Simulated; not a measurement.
Values are calculated unless marked as measured or tabulated.
Species: the dysprosium ion Dy+. Configuration: [Xe] 4f10 6s1. Level of theory: scalar-relativistic Kohn-Sham, exchange-only r2SCAN, spin-polarised, spherical densities, finite nucleus; open shells are filled with parallel spins first (spin-orbit coupling, left out, can overturn this in heavy ions); meta-GGA in the generalised Kohn-Sham scheme; Fermi nuclear charge, rms radius 5.2218 fm (a radial shooting solver on a logarithmic mesh with Libxc functionals).

Unscreened Slater integrals over Kohn-Sham orbitals (eV). They are taken over the spin-up orbitals.

integral,value
"F0(6s,6s)",6.4185
"F0(6s,4f)",8.2939
"G3(6s,4f)",0.28112
"F0(6s,5p)",7.9722
"G1(6s,5p)",0.55962
"F0(6s,5s)",8.0840
"G0(6s,5s)",0.29010
"F0(4f,4f)",30.129
"F2(4f,4f)",13.949
"F4(4f,4f)",8.6846
"F6(4f,4f)",6.2299
"F0(4f,5p)",19.141
"F2(4f,5p)",6.5834
"G2(4f,5p)",3.5966
"G4(4f,5p)",2.7212
"F0(4f,5s)",21.671
"G3(4f,5s)",4.1724
"F0(5p,5p)",16.024
"F2(5p,5p)",8.5954
"F0(5p,5s)",17.237
"G1(5p,5s)",11.470
"F0(5s,5s)",18.843

Derived for the open shells (J is the average intra-shell exchange parameter used in DFT+U). 4f: F4/F2 = 0.623, F6/F2 = 0.447, J = (286 F2 + 195 F4 + 250 F6)/6435 = 1.125 eV.

Cost: the run behind this took 0.32 s (wall time) on one thread (processor not recorded).
